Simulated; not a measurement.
Total energies of B2O4H2 (the lowest singlet isomer of a short search) from the program at r2SCAN-D4/def2-TZVP, gas phase (1 Eh = 27.2114 eV = 2625.5 kJ/mol). The reference geometry is relaxed at PBE0-D4/def2-SVP.

```xyz
8

B     0.688   -0.154    0.149
B    -1.416    0.373    0.234
O     1.951   -0.430    0.505
O    -1.144    0.170   -1.095
O    -0.321    0.184    1.025
O     0.239   -0.178   -1.161
H     2.521   -0.647   -0.240
H    -2.518    0.681    0.584
```

```tsv
state	geometry	energy (Eh)
charge 0 singlet	reference	-351.92687
charge 1 doublet	reference	-351.52134
free B atom (doublet)	–	-24.63675
free O atom (triplet)	–	-75.05861
free H atom (doublet)	–	-0.49993
```

The structure holds one bond between oxygen atoms, so isomers without such links may lie far lower.

(1) Work out the vertical ionisation energy to the doublet.

(2) What is the binding energy per atom against free atoms?

(1) E(charge 1 doublet) − E(charge 0 singlet) = -351.52134 − (-351.92687) = 0.40553 Eh = 11.04 eV. For comparison, −ε of the highest occupied level is 7.54 eV at this level, 3.50 eV less.

(2) Atoms: 2 × (-24.63675) + 4 × (-75.05861) + 2 × (-0.49993) = -350.50780 Eh. Binding: -350.50780 − (-351.92687) = 1.41907 Eh = 38.61 eV, or 4.83 eV for each of 8 atoms (no zero-point energy, no counterpoise term).

The structure comes from a short search, and lower isomers may exist.

Of two timed runs behind this (r2SCAN-D4/def2-TZVP single point; inputs of 8 atoms), the shorter took 2.6 s of wall time and the longer 4.3 s, on 4 threads of Intel Xeon Platinum 8259CL. Launch command: `dft run in.yaml --threads 4 --pin off --events-out ev --progress --plain --max-ram 3916MiB`. The hosts were shared, and the program was a development build.
